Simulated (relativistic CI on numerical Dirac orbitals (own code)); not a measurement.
## Charge states of curium

Calculated at this level of theory: Dirac-Coulomb-Breit CI, orbitals from a KLI potential per configuration, QED by a radiative potential, valence Slater integrals scaled by 0.9 (own radial code, finite nucleus).

Each species is treated in one configuration, given outside its closed core. Radial values are for the open shell of highest l, unscaled and averaged over j; ζ includes the Breit term. Labels give the leading LS character, summed over repeated terms.

| Ion | Configuration | Its lowest level | LS weight (%) | ⟨r⟩ (bohr) | ⟨r²⟩ (bohr²) | F² (cm⁻¹) | F⁴ (cm⁻¹) | Next level | E (cm⁻¹) |
| --- | --- | --- | --- | --- | --- | --- | --- | --- | --- |
| Cm29+ | 4d10.4f14.5s2.5p5 | 2P°_3/2 | 100 | 0.628 | 0.4414 |  |  | 2P°_1/2 | 722110 |
| Cm30+ | 4d10.4f14.5s2.5p4 | ? | ? | ? | ? | ? | ? | ? | ? |
| Cm31+ | 4d10.4f14.5s2.5p3 | J = 3/2 (mixed) | 48 | 0.6199 | 0.4301 | 169000 |  | 4S°_3/2 | 710850 |
| Cm32+ | 4d10.4f14.5s2.5p2 | 3P_0 | 69 | 0.6159 | 0.4246 | 170000 |  | 3P_1 | 728090 |
| Cm33+ | 4d10.4f14.5s2.5p | 2P°_1/2 | 100 | 0.612 | 0.4192 |  |  | 2P°_3/2 | 770440 |
| Cm34+ | 4d10.4f14.5s2 | 1S_0 | 100 |  |  |  |  |  |  |
| Cm35+ | 4d10.4f14.5s | 2S_1/2 | 100 | 0.5603 | 0.3501 |  |  |  |  |
| Cm36+ | 4d10.4f14 | 1S_0 | 100 |  |  |  |  |  |  |
| Cm37+ | 4d10.4f13 | 2F°_7/2 | 100 | 0.3097 | 0.1102 |  |  | 2F°_5/2 | 121600 |
| Cm38+ | 4d10.4f12 | 3H_6 | 94 | 0.3067 | 0.1079 | 341600 | 222600 | 3F_4 | 13354 |
| Cm39+ | 4d10.4f11 | 4I°_15/2 | 80 | 0.3038 | 0.1057 | 345600 | 225400 | J = 9/2 (mixed) | 36089 |
| Cm40+ | 4d10.4f10 | 5I_8 | 56 | 0.301 | 0.1036 | 349600 | 228200 | J = 5 (mixed) | 48867 |
| Cm41+ | 4d10.4f9 | J = 15/2 (mixed) | 38 | 0.2982 | 0.1016 | 353500 | 230900 | J = 9/2 (mixed) | 31455 |
| Cm42+ | 4d10.4f8 | J = 6 (mixed) | 32 | 0.2955 | 0.09961 | 357400 | 233600 | J = 4 (mixed) | 13080 |
| Cm43+ | 4d10.4f7 | J = 7/2 (mixed) | 21 | 0.2928 | 0.09772 | 361300 | 236400 | J = 7/2 (mixed) | 86969 |
| Cm44+ | 4d10.4f6 | J = 0 (mixed) | 42 | 0.2902 | 0.09589 | 365100 | 239100 | 5D_1 | 107200 |
| Cm45+ | 4d10.4f5 | J = 5/2 (mixed) | 36 | 0.2877 | 0.09413 | 369000 | 241800 | J = 7/2 (mixed) | 110520 |
| Cm46+ | 4d10.4f4 | J = 4 (mixed) | 42 | 0.2852 | 0.09242 | 372800 | 244400 | J = 2 (mixed) | 47115 |
| Cm47+ | 4d10.4f3 | 4I°_9/2 | 60 | 0.2828 | 0.09076 | 376600 | 247100 | J = 3/2 (mixed) | 61840 |
| Cm48+ | 4d10.4f2 | 3H_4 | 80 | 0.2804 | 0.08916 | 380400 | 249800 | 3F_2 | 37964 |
| Cm49+ | 4d10.4f | 2F°_5/2 | 100 | 0.2781 | 0.0876 |  |  | 2F°_7/2 | 158460 |
| Cm50+ | 4d10 | 1S_0 | 100 |  |  |  |  |  |  |
| Cm51+ | 4d9 | 2D_5/2 | 100 | 0.2976 | 0.1014 |  |  | 2D_3/2 | 551120 |
| Cm52+ | 4d8 | 3F_4 | 84 | 0.296 | 0.1004 | 336600 | 229200 | J = 2 (mixed) | 37516 |

Task: Fill in the row of Cm30+.

Result: Its lowest level 3P_2; LS weight (%) 69; ⟨r⟩ (bohr) 0.624; ⟨r²⟩ (bohr²) 0.4357; F² (cm⁻¹) 168100; Next level 1S_0; E (cm⁻¹) 46711.

Run times: 24 timed runs behind this needed 0.04 to 0.1 s of wall time each (median 0.07 s), on one thread (processor not recorded).
